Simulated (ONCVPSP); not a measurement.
## Building the ONCV potential for U (PBE, scalar-relativistic).

The input file (ONCVPSP 4.0.1):

```
# ATOM AND REFERENCE CONFIGURATION
# atsym  z   nc   nv     iexc    psfile
  U 92.00   13    5        4      upf
#
#   n    l    f
    1    0    2.00
    2    0    2.00
    2    1    6.00
    3    0    2.00
    3    1    6.00
    3    2   10.00
    4    0    2.00
    4    1    6.00
    4    2   10.00
    4    3   14.00
    5    0    2.00
    5    1    6.00
    5    2   10.00
    5    3    3.00
    6    0    2.00
    6    1    6.00
    6    2    2.00
    7    0    1.00
#
# PSEUDOPOTENTIAL AND OPTIMIZATION
# lmax
    3
#
#   l,   rc,      ep,       ncon, nbas, qcut
    0    2.55    0.00    5   10    4.50
    1    2.60    0.00    4    7    6.10
    2    3.50    0.00    5    9    3.60
    3    1.40    0.00    3    6    7.10
#
# LOCAL POTENTIAL
# lloc, lpopt,  rc(5),   dvloc0
    4    5    0.95   -1.00
#
# VANDERBILT-KLEINMAN-BYLANDER PROJECTORs
# l, nproj, debl
    0    2    1.40
    1    2    2.80
    2    2    2.30
    3    2    1.80
#
# MODEL CORE CHARGE
# icmod, fcfact, rcfact
    0    0.00    0.00
#
# LOG DERIVATIVE ANALYSIS
# epsh1, epsh2, depsh
   -3.00    5.00    0.02
#
# OUTPUT GRID
# rlmax, drl
    6.00    0.01
#
# TEST CONFIGURATIONS
# ncnf
    4
# nvcnf
#   n    l    f
    5
    5    3    3.00
    6    0    2.00
    6    1    6.00
    6    2    1.00
    7    0    2.00
#
    5
    5    3    3.00
    6    0    2.00
    6    1    6.00
    6    2    1.00
    7    0    1.00
#
    5
    5    3    3.00
    6    0    2.00
    6    1    6.00
    6    2    1.00
    7    0    0.00
#
    5
    5    3    2.00
    6    0    2.00
    6    1    6.00
    6    2    0.00
    7    0    0.00
#
```

Command:

```bash
oncvpsp.x < U.dat > U.out
```

The program printed (shortened: citation, most of the input echo, consistency checks and plot data are left out):

```
ONCVPSP  (Optimized Norm-Conservinng Vanderbilt PSeudopotential)
scalar-relativistic version 4.0.1

#   n    l    f        energy (Ha)
    1    0    2.00    -4.2669695E+03
    2    0    2.00    -7.9778270E+02
    2    1    6.00    -6.6228797E+02
    3    0    2.00    -2.0140408E+02
    3    1    6.00    -1.6381262E+02
    3    2   10.00    -1.3132522E+02
    4    0    2.00    -5.1305393E+01
    4    1    6.00    -3.9033208E+01
    4    2   10.00    -2.6720888E+01
    4    3   14.00    -1.3670706E+01
    5    0    2.00    -1.1374130E+01
    5    1    6.00    -7.5860482E+00
    5    2   10.00    -3.6076389E+00
    5    3    3.00    -9.3734987E-02
    6    0    2.00    -1.7274033E+00
    6    1    6.00    -8.2558353E-01
    6    2    2.00    -6.8929384E-02
    7    0    1.00    -1.4384286E-01

Reference configufation results
  iterations    30
  all-electron total energy (Ha)   -2.79789888D+04

Begin loop to  construct optimized pseudo wave functions
and semi-local pseudopoentials for all angular momenta

Calculating optimized projector #   1

 for l=   0

    Fraction of norm inside rc  0.975413
    Optimizing pswf for qcut=   4.50 a_B^-1,  ecut=  10.13 Ha
    Residual kinetic energy error=  6.04D-05 Ha

    Energy error per electron        Cutoff
         Ha          eV             Ha
         0.01000     0.27211        5.60
         0.00100     0.02721        7.96
         0.00010     0.00272        9.72
         0.00001     0.00027       39.94

Calculating optimized projector #   2

 for l=   0

    Fraction of norm inside rc  0.099297
    Optimizing pswf for qcut=   4.50 a_B^-1,  ecut=  10.13 Ha
    Residual kinetic energy error=  5.18D-05 Ha

    Energy error per electron        Cutoff
         Ha          eV             Ha
         0.01000     0.27211        3.10
         0.00100     0.02721        7.47
         0.00010     0.00272        9.54
         0.00001     0.00027       22.03

   Wellstate for l =  1  n =  9
     eigenvalue =   1.9744
     asymptotic potential =   2.4744
     half-point radius =  5.2999

Calculating optimized projector #   1

 for l=   1

    Fraction of norm inside rc  0.893740
    Optimizing pswf for qcut=   6.09 a_B^-1,  ecut=  18.57 Ha
    Residual kinetic energy error=  6.93D-08 Ha

    Energy error per electron        Cutoff
         Ha          eV             Ha
         0.01000     0.27211        4.33
         0.00100     0.02721        9.98
         0.00010     0.00272       12.57
         0.00001     0.00027       14.52

Calculating optimized projector #   2

 for l=   1

    Fraction of norm inside rc  0.148403
    Optimizing pswf for qcut=   6.09 a_B^-1,  ecut=  18.57 Ha
    Residual kinetic energy error=  8.07D-07 Ha

    Energy error per electron        Cutoff
         Ha          eV             Ha
         0.01000     0.27211        8.10
         0.00100     0.02721       12.21
         0.00010     0.00272       14.75
         0.00001     0.00027       16.56

   Wellstate for l =  2  n =  9
     eigenvalue =   2.2311
     asymptotic potential =   2.7311
     half-point radius =  5.6975

Calculating optimized projector #   1

 for l=   2

    Fraction of norm inside rc  0.604489
    Optimizing pswf for qcut=   3.60 a_B^-1,  ecut=   6.48 Ha
    Residual kinetic energy error=  9.48D-06 Ha

    Energy error per electron        Cutoff
         Ha          eV             Ha
         0.01000     0.27211        3.24
         0.00100     0.02721        4.55
         0.00010     0.00272        5.49
         0.00001     0.00027        7.02

Calculating optimized projector #   2

 for l=   2

    Fraction of norm inside rc  0.237455
    Optimizing pswf for qcut=   3.60 a_B^-1,  ecut=   6.48 Ha
    Residual kinetic energy error=  8.28D-04 Ha

    Energy error per electron        Cutoff
         Ha          eV             Ha
         0.01000     0.27211        4.87
         0.00100     0.02721        6.20
         0.00010     0.00272       12.03
         0.00001     0.00027       28.38

   Wellstate for l =  3  n =  6
     eigenvalue =   1.7063
     asymptotic potential =   2.2063
     half-point radius =  2.7044

Calculating optimized projector #   1

 for l=   3

    Fraction of norm inside rc  0.539419
    Optimizing pswf for qcut=   7.11 a_B^-1,  ecut=  25.28 Ha
    Residual kinetic energy error=  4.35D-02 Ha

    Energy error per electron        Cutoff
         Ha          eV             Ha
         0.01000     0.27211       48.50
         0.00100     0.02721       90.17

Calculating optimized projector #   2

 for l=   3

    Fraction of norm inside rc  0.169894
    Optimizing pswf for qcut=   7.11 a_B^-1,  ecut=  25.28 Ha
    Residual kinetic energy error=  5.32D-02 Ha

    Energy error per electron        Cutoff
         Ha          eV             Ha
         0.01000     0.27211       30.83
         0.00100     0.02721       66.87
         0.00010     0.00272      139.37

Construct Vanderbilt / Kleinmman-Bylander projectors

B matrix Hermiticity error, ll=   0
   1   2    1.4784E-04

  Orthonormal projector coefficients  1.8936E+01  1.1359E+00

B matrix Hermiticity error, ll=   1
   1   2    2.4695E-04

  Orthonormal projector coefficients  1.3226E+01  9.4802E-01

B matrix Hermiticity error, ll=   2
   1   2    8.7690E-05

  Orthonormal projector coefficients  7.6958E+00  5.5088E-01

B matrix Hermiticity error, ll=   3
   1   2    4.0461E-04

  Orthonormal projector coefficients  5.2634E+01 -9.2300E+00

Pseudoatom total energy  -51.323857

Diagnostic tests using Vanderbilt-Kleinman-Bylander pseudopotentials
  1 or more projectors used as specified by nproj input data

   l    rcore       rmatch      e in        delta e   norm test  slope test

   0   2.5501991   2.6276287  -1.7274033   0.0000007   1.0001412   1.0001310
   0   2.5501991   2.6276287  -0.1438429   0.0000008   1.0000224   1.0000184

   1   2.6119569   2.6912616  -0.8255835  -0.0000003   1.0000824   1.0000850
   1   2.6119569   2.6912616   1.9744165   0.0000209   1.0001607   1.0001607

   2   3.5016043   3.6079206  -0.0689294   0.0000001   1.0000220   1.0000247
   2   3.5016043   3.6079206   2.2310706   0.0000009   1.0000885   1.0000885

   3   1.4020904   1.4446609  -0.0937350  -0.0003388   1.0000038   0.9989503
   3   1.4020904   1.4446609   1.7062650  -0.0000935   1.0002692   1.0002692

 Testing for bound ghosts
   n   l    E NL Schr. Eq   E Basis Diag.   E Cutoff

       0                      -15.403780     69.27  WARNING - GHOST(-)
   1   0       -1.727403       -1.727401     69.27
   2   0       -0.143842       -0.131971     69.27

       1                       -7.907651     32.82  WARNING - GHOST(-)
   2   1       -0.825584       -0.825575     32.82

       2                       -1.165423     36.13  WARNING - GHOST(-)
   3   2       -0.068929       -0.068153     36.13

   4   3       -0.094074       -0.083044    109.56

 Testing for highly-localized positive-energy ghosts
       l    <radius>/rc     E Basis Diag.   E Cutoff

       0        0.691413        2.388750     69.27  WARNING - GHOST(+)

       3        0.483963       74.744435    109.56  WARNING - GHOST(+)

Test configuration 0

   n   l     f        eae           eps        diff
   1   0  2.0000-4266.96948057
   2   0  2.0000 -797.78269881
   2   1  6.0000 -662.28797092
   3   0  2.0000 -201.40408178
   3   1  6.0000 -163.81262091
   3   2 10.0000 -131.32521883
   4   0  2.0000  -51.30539253
   4   1  6.0000  -39.03320751
   4   2 10.0000  -26.72088799
   4   3 14.0000  -13.67070581
   5   0  2.0000  -11.37412974
   5   1  6.0000   -7.58604820
   5   2 10.0000   -3.60763891
   5   3  3.0000   -0.09373499   -0.09407379   -3.39D-04
   6   0  2.0000   -1.72740332   -1.72740259    7.35D-07
   6   1  6.0000   -0.82558353   -0.82558387   -3.37D-07
   6   2  2.0000   -0.06892938   -0.06892933    5.85D-08
   7   0  1.0000   -0.14384286   -0.14384203    8.26D-07

    Total energies and differences
      AE_ref= -2.79789888D+04  AE_tst= -2.79789888D+04  dif=  0.00D+00
      PS_ref= -5.13238573D+01  PS_tst= -5.13238573D+01  dif=  2.84D-14
      PSP excitation error= -2.84D-14

Test configuration 1

   n   l     f        eae           eps        diff
   1   0  2.0000-4266.99739060
   2   0  2.0000 -797.81210092
   2   1  6.0000 -662.31737987
   3   0  2.0000 -201.43285150
   3   1  6.0000 -163.84138161
   3   2 10.0000 -131.35414117
   4   0  2.0000  -51.33406810
   4   1  6.0000  -39.06190904
   4   2 10.0000  -26.74963220
   4   3 14.0000  -13.69938642
   5   0  2.0000  -11.40296255
   5   1  6.0000   -7.61509105
   5   2 10.0000   -3.63739644
   5   3  3.0000   -0.12281280   -0.12222739    5.85D-04
   6   0  2.0000   -1.75877753   -1.75722159    1.56D-03
   6   1  6.0000   -0.85401921   -0.85403202   -1.28D-05
   6   2  1.0000   -0.08546533   -0.08583037   -3.65D-04
   7   0  2.0000   -0.15559177   -0.15548455    1.07D-04

    Total energies and differences
      AE_ref= -2.79789888D+04  AE_tst= -2.79790613D+04  dif= -7.26D-02
      PS_ref= -5.13238573D+01  PS_tst= -5.13962807D+01  dif= -7.24D-02
      PSP excitation error= -1.31D-04

Test configuration 2

   n   l     f        eae           eps        diff
   1   0  2.0000-4267.22104313
   2   0  2.0000 -798.03478132
   2   1  6.0000 -662.54008018
   3   0  2.0000 -201.65515105
   3   1  6.0000 -164.06368288
   3   2 10.0000 -131.57642469
   4   0  2.0000  -51.55645930
   4   1  6.0000  -39.28430099
   4   2 10.0000  -26.97200460
   4   3 14.0000  -13.92171809
   5   0  2.0000  -11.62527633
   5   1  6.0000   -7.83744214
   5   2 10.0000   -3.85978547
   5   3  3.0000   -0.34461621   -0.34452183    9.44D-05
   6   0  2.0000   -1.98209116   -1.98076472    1.33D-03
   6   1  6.0000   -1.07717929   -1.07709117    8.81D-05
   6   2  1.0000   -0.28935521   -0.28962538   -2.70D-04
   7   0  1.0000   -0.34140755   -0.34127782    1.30D-04

    Total energies and differences
      AE_ref= -2.79789888D+04  AE_tst= -2.79788149D+04  dif=  1.74D-01
      PS_ref= -5.13238573D+01  PS_tst= -5.11497992D+01  dif=  1.74D-01
      PSP excitation error= -1.57D-04

Test configuration 3

   n   l     f        eae           eps        diff
   1   0  2.0000-4267.48099150
   2   0  2.0000 -798.29341720
   2   1  6.0000 -662.79873955
   3   0  2.0000 -201.91315867
   3   1  6.0000 -164.32168918
   3   2 10.0000 -131.83442462
   4   0  2.0000  -51.81452513
   4   1  6.0000  -39.54235726
   4   2 10.0000  -27.23002865
   4   3 14.0000  -14.17967858
   5   0  2.0000  -11.88304480
   5   1  6.0000   -8.09520317
   5   2 10.0000   -4.11751043
   5   3  3.0000   -0.60026365   -0.60088694   -6.23D-04
   6   0  2.0000   -2.24016461   -2.23913458    1.03D-03
   6   1  6.0000   -1.33317638   -1.33295488    2.21D-04
   6   2  1.0000   -0.52111479   -0.52115442   -3.96D-05

    Total energies and differences
      AE_ref= -2.79789888D+04  AE_tst= -2.79783721D+04  dif=  6.17D-01
      PS_ref= -5.13238573D+01  PS_tst= -5.07069784D+01  dif=  6.17D-01
      PSP excitation error= -2.23D-04

Test configuration 4

psatom: WARNING lschvkbb convergence error n,l,iter=   4   3   3
ea(ii),et,emin,emax -9.407379E-02 -1.034812E-01 -1.034812E-01 -1.034812E-01
run_config: WARNING for fully non-local PS atom, stg. 1
 WARNING no output for configuration 5
```

Note: ghosts flagged at negative energy: s at -419.2 eV, p at -215.2 eV, d at -31.7 eV; GHOST(+) flagged for s at 65.0 eV. A true bound ghost makes a file unfit for plane-wave use.

The run took about 6.2 s on one core of a shared server CPU.
